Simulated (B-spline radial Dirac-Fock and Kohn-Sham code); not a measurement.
## Radiative decay of the 2s hole in Fm²⁺

System: Fm²⁺ in the configuration [Rn] 5f12, inside a Watson sphere of charge -2 and radius 2.4 Å (a model of the Madelung potential; inside it an electron's potential energy is raised by 12.0 eV).

Calculated with a radial finite-basis atomic code, using independent-particle rates on relativistic LDA orbitals of the hole state (multipoles up to L = 3, Coulomb Auger matrix elements, transition energies from Dirac-Fock).

| line | multipole | energy (eV) | rate (s⁻¹) | share (%) |
| --- | --- | --- | --- | --- |
| L1-L3 | E1 | 6718.1 | 5.07e+14 | 8.80 |
| Lβ4 (L1-M2) | E1 | 20799.4 | 2.09e+15 | 36.3 |
| Lβ3 (L1-M3) | E1 | 22169.4 | 1.43e+15 | 24.8 |
| L1-M4 | E2 | 22830.0 | 1.15e+14 | 2.00 |
| L1-M5 | E2 | 23090.3 | 1.71e+14 | 2.97 |
| Lγ2 (L1-N2) | E1 | 25825.4 | 5.78e+14 | 10.0 |
| Lγ3 (L1-N3) | E1 | 26200.3 | 4.76e+14 | 8.26 |
| L1-N4 | E2 | 26513.1 | 2.08e+13 | 0.361 |
| L1-N5 | E2 | 26579.7 | 3.36e+13 | 0.584 |
| L1-N7 | E3 | – | 6.28e+11 | 0.0109 |
| L1-O2 | E1 | 27211.2 | 1.54e+14 | 2.67 |
| Lγ4 (L1-O3) | E1 | 27306.3 | 1.29e+14 | 2.24 |
| L1-O4 | E2 | 27430.3 | 4.23e+12 | 0.0734 |
| L1-O5 | E2 | 27444.6 | 6.90e+12 | 0.120 |
| L1-P2 | E1 | 27547.5 | 2.62e+13 | 0.455 |
| L1-P3 | E1 | 27563.1 | 1.95e+13 | 0.338 |

The listed lines hold 100.0 % of the radiative rate. A dash stands for an energy that rests on an unreliable hole state. The radiative width is 3.79 eV in the length form and 3.83 eV in the velocity form; the two differ because the transition energies are not eigenvalue differences of the potential that gave the orbitals.
